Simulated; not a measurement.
Reaction (ligand exchange at the Al–C bond): `[AlH2][CH2][GeH3]` + `NCN` → `NC[NH][AlH2]` + `[CH3][GeH3]`

Program: an electronic-structure code. Geometries: PBE0-D4/def2-TZVP. ΔE: electronic, gas phase. CBS: MP2 limit from def2 TZ/QZ plus the TZ coupled-cluster correction, frozen cores. DFT in def2-TZVPP. For Ge outer-core shells are correlated without core-valence functions, which leaves a few kJ/mol of doubt a bond. Scalar relativity is left out up to krypton. One conformer a species, not always the lowest.

`[AlH2][CH2][GeH3]`:

```xyz
10

Al    0.413   -1.487   -0.974
C     0.131   -0.474    0.661
Ge   -0.386    1.389    0.345
H    -0.800   -2.258   -1.649
H     1.849   -1.514   -1.653
H     1.043   -0.445    1.265
H    -0.665   -0.919    1.264
H    -1.691    1.449   -0.472
H     0.710    2.118   -0.457
H    -0.604    2.141    1.671
```

`NCN`:

Cartesian coordinates in Å:
```
N 1.035 -0.589 0.615
C -0.261 0.015 0.445
N -0.636 0.211 -0.951
H 1.112 -1.398 0.009
H 1.771 0.053 0.349
H -0.266 0.941 1.036
H -1.011 -0.647 0.886
H -1.622 0.431 -1.033
H -0.123 0.984 -1.357
```

`NC[NH][AlH2]`:

Z-matrix (Å, degrees):
```
C
N 1 1.438
N 1 1.452 2 110.6
H 1 1.101 2 107.5 3 -125.1
H 1 1.099 2 111.4 3 118.4
Al 2 1.770 1 128.5 3 123.3
H 2 1.012 1 110.5 3 -54.5
H 3 1.013 1 111.0 2 172.2
H 3 1.013 1 110.3 2 -68.2
H 6 1.585 2 117.4 1 -0.7
H 6 1.583 2 117.8 1 179.5
```

`[CH3][GeH3]`:

Z-matrix (Å, degrees):
```
C
Ge 1 1.953
H 1 1.091 2 110.3
H 1 1.090 2 110.3 3 120.0
H 1 1.090 2 110.3 3 -120.0
H 2 1.539 1 110.4 3 -59.8
H 2 1.539 1 110.4 3 60.2
H 2 1.539 1 110.4 3 -179.8
```

```csv
level,ΔE (eV)
PBE-D4,-0.93
ωB97M-V,-0.96
HF/def2-SVP,-1.00
CCSD/CBS(def2),-0.95
```

Task: What does CCSD(T)/CBS give? (An estimate is asked.)

Result: Computed: -0.95 eV. The listed levels differ from it by 0.02, -0.01, -0.05, 0.00 eV.

Task: What do rigid-rotor, harmonic-oscillator terms from PBE0-D4/def2-TZVP frequencies (298.15 K, 1 bar) make of the CCSD(T)/CBS value? (An estimate is asked.)

Result: The calculation gave: ΔZPE = +0.01 eV, ΔH = -0.95 eV, ΔS = -25 J/(mol·K), ΔG = -0.88 eV.

Largest T1 diagnostic among the species: 0.011.

Leaving LDA and LC-ωPBE aside and taking each functional with its dispersion term where it has one, the values, not all of them listed here, spread over 0.11 eV, from CAM-B3LYP-D4 to HSE06-D4. LDA lies −0.05 eV from PBE without D4. At CCSD(T), def2-SVP lies −0.07 eV from the extrapolated value and def2-TZVPP −0.02 eV.

CCSD(T)/CBS has its own doubt, a few kJ/mol and more with outer-core shells, so smaller differences from it don't rank the levels.

Wall times of runs on species here (8 to 11 atoms): LC-wPBE/def2-TZVPP single point (3 runs), 1.9 to 3.6 s each; PBE0-D4/def2-TZVPP single point (4 runs), 1.9 to 4.1 s each; CCSD(T)/def2-SVP single point (4 runs), 1.6 to 4.5 s each; B97M-V/def2-TZVPP single point (4 runs), 7.5 to 14 s each; PBE0-D4/def2-TZVP relaxation (4 runs), 9.5 to 29 s each; PBE0-D4/def2-TZVP vibrational analysis (4 runs), 65 s to 3.2 min each. They ran on 2 to 4 threads of Arm Neoverse V1 (where recorded). Some hosts were shared with other jobs. The program was a development build.
